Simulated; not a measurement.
## Abstraction of H: C2H3FSn + CH5O2Sn → C2H2FSn + CH6O2Sn

Species: C2H3FSn `C#[C][SnH2][F]`, singlet; CH5O2Sn `C[O][SnH][OH]`, doublet; C2H2FSn `C#[C][SnH][F]`, doublet; CH6O2Sn `C[O][SnH2][OH]`, singlet. A radical takes H: the energy is the difference in strength between two Sn–H bonds in different surroundings.

Shapes, held fixed at every level: PBE0-D4/def2-TZVP. Flexible molecules stand in one conformer, not always the lowest. Programs: an electronic-structure code. Electronic energies: no zero-point or thermal term.

| level | kind | ΔE (kJ/mol) | less CCSD(T)/def2-TZVPP | core time (sum over the molecules) |
| --- | --- | --- | --- | --- |
| HF/def2-TZVPP | Hartree–Fock | +3.7 | -10.4 | – |
| PBE-D4/def2-TZVPP | GGA | +23.2 | +9.1 | 28 s |
| r2SCAN-D4/def2-TZVPP | meta-GGA | +19.7 | +5.6 | 57 s |
| B3LYP-D4/def2-TZVPP | global hybrid | +20.2 | +6.1 | 48 s |
| wB97M-V/def2-TZVPP | range-separated hybrid | +15.3 | +1.2 | 2 min |
| B2PLYP/def2-TZVPP | double hybrid | +17.9 | +3.8 | 69 s |
| CCSD/def2-TZVPP | coupled cluster or CI | +12.3 | -1.8 | – |
| CCSD(T)/def2-TZVPP | coupled cluster or CI | +14.1 | 0.0 | 12 min |

The highest level, CCSD(T)/def2-TZVPP, gives ΔE = +14.1 kJ/mol; the levels span +3.7 to +23.2. The column of differences is taken from that level and isn't an error. No measured value is set beside it here. Open shells run unrestricted. For atoms past krypton def2 sets carry core potentials with scalar relativity. Outer-core shells of Sn are correlated, in sets that cover them unevenly. Core time is wall time times threads, on shared x86 and Arm servers, and rough.

Cost: 26 timed runs behind this (inputs of 6 to 10 atoms) took 1.5 s to 3.2 min of wall time each (median 7 s), on 2 to 4 threads of AMD EPYC 7R13 (where recorded), plus one NVIDIA H100 GPU for 2 of the runs. Some hosts and some GPUs were shared with other jobs. The program was a development build.
